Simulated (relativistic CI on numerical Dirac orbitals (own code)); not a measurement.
**Inner-shell lines of Sm⁴⁰⁺**

Computed by Dirac-Coulomb-Breit CI, separate exchange-only KLI orbitals for each configuration, a model potential for QED, valence Slater integrals scaled by 0.9 (own radial code, finite nucleus).

CI space (outside the closed core 1s2 2s2 3s2 3p6): 2p⁶3d⁴, 2p⁵3d⁵, 2p⁵3d⁴4s. Levels of other configurations are missing.

The table holds the strongest lines. The upper levels have an inner-shell vacancy. Auger decay, open to those above the ionisation limit, is not computed, and radiative decays to configurations outside the model are missing too. Absolute energies can be off by a few tenths of a per cent, and at this charge the scaling can make term splittings too narrow, so close lines can change order. LS names give the leading component, which can be well under half, for lower levels too. Brackets number the levels in order of energy.

```tsv
E (eV)	Upper	Lower	A (s⁻¹)	gA (s⁻¹)
5821.4	2p⁵3d⁵ ³I°7 [86]	2p⁶3d⁴ ³H6 [11]	2.26e+14	3.39e+15
5835.0	2p⁵3d⁵ ³H°6 [143]	2p⁶3d⁴ ¹I6 [22]	5.86e+14	7.61e+15
5835.9	2p⁵3d⁵ ³G°4 [66]	2p⁶3d⁴ ⁵D3 [5]	4.13e+14	3.71e+15
5837.3	2p⁵3d⁵ ¹G°4 [162]	2p⁶3d⁴ ¹G4 [30]	6.08e+14	5.47e+15
5839.1	2p⁵3d⁵ ³G°5 [147]	2p⁶3d⁴ ³G5 [21]	5.72e+14	6.29e+15
5839.6	2p⁵3d⁵ ¹G°4 [144]	2p⁶3d⁴ ¹G4 [18]	6.43e+14	5.79e+15
5841.3	2p⁵3d⁵ ¹I°6 [113]	2p⁶3d⁴ ³H6 [11]	8.11e+14	1.05e+16
5841.9	2p⁵3d⁵ ³F°4 [136]	2p⁶3d⁴ ³F4 [17]	5.09e+14	4.58e+15
5842.2	2p⁵3d⁵ ³H°5 [110]	2p⁶3d⁴ ³H5 [10]	7.70e+14	8.47e+15
5842.4	2p⁵3d⁵ ³F°3 [165]	2p⁶3d⁴ ³F3 [28]	7.52e+14	5.26e+15
5843.3	2p⁵3d⁵ ³H°4 [103]	2p⁶3d⁴ ⁵D4 [7]	4.15e+14	3.73e+15
5844.3	2p⁵3d⁵ ³F°3 [105]	2p⁶3d⁴ ⁵D4 [7]	4.65e+14	3.26e+15
5845.4	2p⁵3d⁵ ³F°4 [76]	2p⁶3d⁴ ³F4 [3]	9.26e+14	8.34e+15
5846.4	2p⁵3d⁵ ³D°2 [83]	2p⁶3d⁴ ⁵D3 [5]	7.28e+14	3.64e+15
5846.8	2p⁵3d⁵ ¹F°3 [168]	2p⁶3d⁴ ¹G4 [30]	7.63e+14	5.34e+15
5848.4	2p⁵3d⁵ ³G°4 [119]	2p⁶3d⁴ ³H5 [10]	7.58e+14	6.82e+15
5849.5	2p⁵3d⁵ ³D°3 [173]	2p⁶3d⁴ ³F4 [32]	1.00e+15	7.03e+15
5849.8	2p⁵3d⁵ ³F°4 [156]	2p⁶3d⁴ ³G5 [21]	9.20e+14	8.28e+15
5849.9	2p⁵3d⁵ ³F°2 [118]	2p⁶3d⁴ ⁵D3 [9]	8.04e+14	4.02e+15
5851.0	2p⁵3d⁵ ³G°3 [133]	2p⁶3d⁴ ³G4 [13]	5.47e+14	3.83e+15
5851.1	2p⁵3d⁵ ³D°3 [146]	2p⁶3d⁴ ³F4 [17]	6.09e+14	4.26e+15
5851.9	2p⁵3d⁵ ³G°5 [126]	2p⁶3d⁴ ³H6 [11]	6.59e+14	7.24e+15
5853.1	2p⁵3d⁵ ¹H°5 [160]	2p⁶3d⁴ ¹I6 [22]	1.07e+15	1.17e+16
5855.0	2p⁵3d⁵ ³D°3 [157]	2p⁶3d⁴ ¹G4 [18]	7.38e+14	5.16e+15
6398.2	2p⁵3d⁵ ³H°6 [180]	2p⁶3d⁴ ³H6 [11]	3.62e+14	4.70e+15
6402.4	2p⁵3d⁵ ³G°4 [187]	2p⁶3d⁴ ³G4 [13]	3.62e+14	3.26e+15
6405.0	2p⁵3d⁵ ³D°3 [176]	2p⁶3d⁴ ³F4 [3]	5.83e+14	4.08e+15
6409.3	2p⁵3d⁵ ¹F°3 [243]	2p⁶3d⁴ ¹D2 [33]	4.79e+14	3.35e+15
6409.3	2p⁵3d⁵ ³G°5 [239]	2p⁶3d⁴ ³F4 [32]	5.07e+14	5.58e+15
6409.5	2p⁵3d⁵ ³H°6 [213]	2p⁶3d⁴ ¹I6 [22]	6.42e+14	8.35e+15
6409.9	2p⁵3d⁵ ³H°6 [213]	2p⁶3d⁴ ³G5 [21]	2.58e+14	3.36e+15
6410.3	2p⁵3d⁵ ³F°4 [214]	2p⁶3d⁴ ³G5 [21]	4.98e+14	4.48e+15
6411.2	2p⁵3d⁵ ¹F°3 [220]	2p⁶3d⁴ ¹F3 [26]	5.20e+14	3.64e+15
6412.5	2p⁵3d⁵ ³F°4 [241]	2p⁶3d⁴ ³F4 [32]	5.45e+14	4.90e+15
6413.0	2p⁵3d⁵ ³G°5 [189]	2p⁶3d⁴ ³H6 [11]	6.35e+14	6.98e+15
```

Cost: the run behind this took 1.2 s of wall time on one thread (processor not recorded).
